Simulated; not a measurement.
SiMe3(NHEt) (C₅H₁₅NSi), 22 atoms. Hardware: 4 threads of Intel Xeon 6975P-C on a shared host.

Correlated methods freeze 11 core orbitals.

Question: How many basis functions does each of these runs have, and roughly what does it cost? PBE-D4/def2-TZVP, charge 0 singlet, energy and forces, from earlier orbitals; ωB97X-V/def2-TZVP, charge 0 singlet, energy, from earlier orbitals; r2SCAN-D4/def2-TZVP, charge 0 singlet, energy, from earlier orbitals; PBE-QIDH/def2-TZVP, charge 0 singlet, energy, from earlier orbitals; PBE-D4/def2-SVP, charge 0 singlet, relaxation, 6 steps; HF/STO-3G, charge 0 singlet, energy; PBE0-D4/def2-TZVP, charge 0 singlet, energy, from earlier orbitals; PBE-D4/def2-SVP, charge 0 singlet, energy, from earlier orbitals; MP2/def2-TZVP, charge 0 singlet, energy, from earlier orbitals; PBE0-D4/def2-SVP, charge 0 singlet, energy, from earlier orbitals; revPBE-D4/def2-TZVP, charge 0 singlet, energy, from earlier orbitals; RPA@PBE/def2-TZVP, charge 0 singlet, energy, from earlier orbitals.

Answer: Other jobs shared the machine, so times can vary by a factor of up to 3. A dash marks memory too small to be measured apart from the calling script's.

```
                                                                         run  functions  fitting or Cholesky vectors  wall time  peak host memory (GiB)
                                         HF/STO-3G, charge 0 singlet, energy         54                          736      0.2 s                       –
            PBE-D4/def2-SVP, charge 0 singlet, energy, from earlier orbitals        177                         2028      1.1 s                       –
           PBE0-D4/def2-SVP, charge 0 singlet, energy, from earlier orbitals        177                         2028      1.6 s                    0.58
        revPBE-D4/def2-TZVP, charge 0 singlet, energy, from earlier orbitals        313                         1967      2.1 s                       –
PBE-D4/def2-TZVP, charge 0 singlet, energy and forces, from earlier orbitals        313                         1967      2.6 s                       –
        r2SCAN-D4/def2-TZVP, charge 0 singlet, energy, from earlier orbitals        313                         1967      3.4 s                    0.56
              MP2/def2-TZVP, charge 0 singlet, energy, from earlier orbitals        313                         2160        4 s                     1.1
          PBE0-D4/def2-TZVP, charge 0 singlet, energy, from earlier orbitals        313                         1983      4.4 s                     1.1
                      PBE-D4/def2-SVP, charge 0 singlet, relaxation, 6 steps        177                         2028      6.5 s                       –
         PBE-QIDH/def2-TZVP, charge 0 singlet, energy, from earlier orbitals        313                         2160      6.5 s                     1.2
          RPA@PBE/def2-TZVP, charge 0 singlet, energy, from earlier orbitals        313                         2160      6.5 s                     1.1
          ωB97X-V/def2-TZVP, charge 0 singlet, energy, from earlier orbitals        313                         1967        8 s                     1.3
```
